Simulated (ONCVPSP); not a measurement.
# Before and after: ONCV potential for uranium (U)

uranium (U), optimised norm-conserving Vanderbilt (ONCV), made with ONCVPSP 4.0.1 (PBE, scalar-relativistic). Core [Xe] 4f14 5d10, reference 5f3 6s2 6p6 6d1 7s2. Waves: 6s+7s: rc 2.40 bohr, ncon 3, nbas 7, qcut 6.1 1/bohr, 2 projectors; 6p: rc 2.30 bohr, ncon 5, nbas 8, qcut 5.3 1/bohr, 2 projectors, debl 0.5 Ha; 6d: rc 3.90 bohr, ncon 4, nbas 9, qcut 3.6 1/bohr, 2 projectors, debl 3.6 Ha; 5f: rc 1.80 bohr, ncon 4, nbas 9, qcut 9.7 1/bohr, 2 projectors, debl 0.5 Ha. Local part: polynomial inside 1.55 bohr (lpopt 5, dvloc0 -1 Ha). Core correction: polynomial model core, fcfact 0.7.

In the p channel the program set the typed energies aside and used -0.854, 0.250 Ha.

Change: s: qcut 5.2; p: qcut 4.5; d: qcut 3; f: qcut 8.2.

Cutoffs: the cutoffs (Ha) at which the residual kinetic energy of the hardest occupied pseudo-wave falls to 1 and 0.1 mHa per electron; they do not see the model core or the augmentation charge, which bear on the density cutoff. Errors are all-electron minus pseudo energies relative to the spin-unpolarised reference configuration.

Question: What does the change do?

Answer: The potential gets softer (36 Ha and 40 Ha → 30 Ha and 36 Ha); both files keep a bound ghost (s); the lowest positive-energy flag moves from p at 90.6 eV to d at 51.1 eV; of the 3 tests that both files solve, the error grows in 3 and shrinks in 0 by more than 15 % and 0.3 meV (median size 15.5 → 64.5 meV).

```csv
quantity,base,changed
"cutoff, loose",36 Ha,30 Ha
"cutoff, tight",40 Ha,36 Ha
loose cutoff by channel,"s 12 Ha, p 12 Ha, d 4.2 Ha, f 36 Ha","s 9.0 Ha, p 15 Ha, d 3.6 Ha, f 30 Ha"
bound ghosts,s,s
GHOST(+) flags under 300 eV,"p at 90.6 eV, d at 169.6 eV","d at 51.1 eV, p at 89.3 eV, d at 104.1 eV"
tests with a reliable result,3 of 4,3 of 4
"error for 5f3 6s2 6p6 6d1 7s1, meV [ΔE 6.71 eV]",-4.6,-18
"error for 5f3 6s2 6p6 6d1 7s0, meV [ΔE 18.75 eV]",-16,-89
"error for 5f2 6s2 6p6 6d2 7s2, meV [ΔE 2.15 eV]",-19,-64
s: phases at 2.43 bohr within 0.05 rad from the reference energy up to (Ha; the scan ends near 5),4.8,4.7
p: phases at 2.33 bohr within 0.05 rad from the reference energy up to (Ha; the scan ends near 5),1.9,1.8
d: phases at 3.97 bohr within 0.05 rad from the reference energy up to (Ha; the scan ends near 5),0.5,0.1
f: phases at 1.82 bohr within 0.05 rad from the reference energy up to (Ha; the scan ends near 5),to the end of the scan,to the end of the scan
"rms error of d²Exc/dni dnj with the model core, mHa",0.83,1.25
```

 A true bound ghost makes a file unfit for plane-wave use even where its test errors are small: the radial tests pick states by their node count and pass the ghost by.

The phases are scanned on a grid, which can step over a narrow ghost, so a range of agreement may be shorter than given.

Timing: two timed runs behind this took 7.5 s of wall time each, on one thread (processor not recorded).
